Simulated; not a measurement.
Values are calculated unless marked as measured or tabulated.
All-electron atom: the lead ion Pb3+ in [Kr] 4d10 4f14 5s2 5p5.5 5d10 6s1 7s0.5 (fractional occupations, a model configuration).

Level of theory: Dirac Kohn-Sham, LDA (Slater exchange, Perdew-Wang correlation), spin-unpolarised, spherical densities, finite nucleus; open shells fill j = l - 1/2 first; Fermi nuclear charge, rms radius 5.5012 fm (a radial shooting solver on a logarithmic mesh with Libxc functionals).

Energy parts (eV):
total: -568926.28
kinetic: 661357.51
electron-nucleus: -1436857.20
Hartree: 216848.39
exchange-correlation: -10274.98

Orbitals (lengths in bohr, moments of r in powers of bohr; <r^-3> diverges for s and p1/2):
1s1/2: occ. 2; eigenvalue (eV) -87884.80; <r^2> 0.0003580; <1/r> 101.2; <r^4> 3.548e-07
2s1/2: occ. 2; eigenvalue (eV) -15737.65; <r^2> 0.005372; <1/r> 25.02; <r^4> 0.00005083
2p1/2: occ. 2; eigenvalue (eV) -15126.70; <r^2> 0.003777; <1/r> 25.00; <r^4> 0.00002991
2p3/2: occ. 4; eigenvalue (eV) -12939.69; <r^2> 0.004958; <1/r> 19.96; <r^-3> 23370; <r^4> 0.00004823
3s1/2: occ. 2; eigenvalue (eV) -3804.014; <r^2> 0.03483; <1/r> 9.176; <r^4> 0.001836
3p1/2: occ. 2; eigenvalue (eV) -3525.876; <r^2> 0.03161; <1/r> 9.095; <r^4> 0.001588
3p3/2: occ. 4; eigenvalue (eV) -3038.036; <r^2> 0.03796; <1/r> 7.776; <r^-3> 5516; <r^4> 0.002257
3d3/2: occ. 4; eigenvalue (eV) -2576.250; <r^2> 0.02894; <1/r> 7.679; <r^-3> 969.0; <r^4> 0.001478
3d5/2: occ. 6; eigenvalue (eV) -2472.332; <r^2> 0.03065; <1/r> 7.385; <r^-3> 790.9; <r^4> 0.001641
4s1/2: occ. 2; eigenvalue (eV) -887.6941; <r^2> 0.1670; <1/r> 3.901; <r^4> 0.04026
4p1/2: occ. 2; eigenvalue (eV) -767.0210; <r^2> 0.1692; <1/r> 3.794; <r^4> 0.04238
4p3/2: occ. 4; eigenvalue (eV) -647.3329; <r^2> 0.2007; <1/r> 3.335; <r^-3> 1358; <r^4> 0.05941
4d3/2: occ. 4; eigenvalue (eV) -449.6015; <r^2> 0.2084; <1/r> 3.140; <r^-3> 216.6; <r^4> 0.06846
4d5/2: occ. 6; eigenvalue (eV) -427.2516; <r^2> 0.2193; <1/r> 3.036; <r^-3> 172.6; <r^4> 0.07567
5s1/2: occ. 2; eigenvalue (eV) -178.5431; <r^2> 0.8124; <1/r> 1.628; <r^4> 0.9479
4f5/2: occ. 6; eigenvalue (eV) -170.9544; <r^2> 0.2429; <1/r> 2.697; <r^-3> 37.95; <r^4> 0.1151
4f7/2: occ. 8; eigenvalue (eV) -165.9124; <r^2> 0.2497; <1/r> 2.658; <r^-3> 35.95; <r^4> 0.1217
5p1/2: occ. 2; eigenvalue (eV) -136.9901; <r^2> 0.9288; <1/r> 1.508; <r^4> 1.273
5p3/2: occ. 3.5; eigenvalue (eV) -114.1483; <r^2> 1.122; <1/r> 1.340; <r^-3> 255.6; <r^4> 1.866
5d3/2: occ. 4; eigenvalue (eV) -56.1150; <r^2> 1.749; <1/r> 1.065; <r^-3> 27.71; <r^4> 4.984
5d5/2: occ. 6; eigenvalue (eV) -53.3243; <r^2> 1.865; <1/r> 1.027; <r^-3> 21.57; <r^4> 5.674
6s1/2: occ. 1; eigenvalue (eV) -40.8813; <r^2> 4.661; <1/r> 0.6321; <r^4> 31.31
6p1/2: occ. 0; eigenvalue (eV) -31.0587; <r^2> 6.149; <1/r> 0.5464; <r^4> 55.50
6p3/2: occ. 0; eigenvalue (eV) -27.9687; <r^2> 7.340; <1/r> 0.4957; <r^-3> 35.03; <r^4> 78.53
7s1/2: occ. 0.5; eigenvalue (eV) -16.8573; <r^2> 20.48; <1/r> 0.2982; <r^4> 569.3
6d3/2: occ. 0; eigenvalue (eV) -16.6328; <r^2> 14.50; <1/r> 0.3513; <r^-3> 3.055; <r^4> 306.0
6d5/2: occ. 0; eigenvalue (eV) -16.3200; <r^2> 15.10; <1/r> 0.3443; <r^-3> 2.474; <r^4> 330.6

The highest occupied level is 7s1/2 at -16.857 eV. The configuration is held as typed, so some empty levels lie below it. The density falls to 0.001 e/bohr^3 at r = 3.99 bohr. Summed over all electrons, <r^2> = 48.20 bohr^2, which gives a Langevin (diamagnetic) susceptibility term of -38.2 x 10^-6 cm^3/mol.

Time and hardware: the calculation behind this needed 0.17 s of wall time on one thread (processor not recorded).
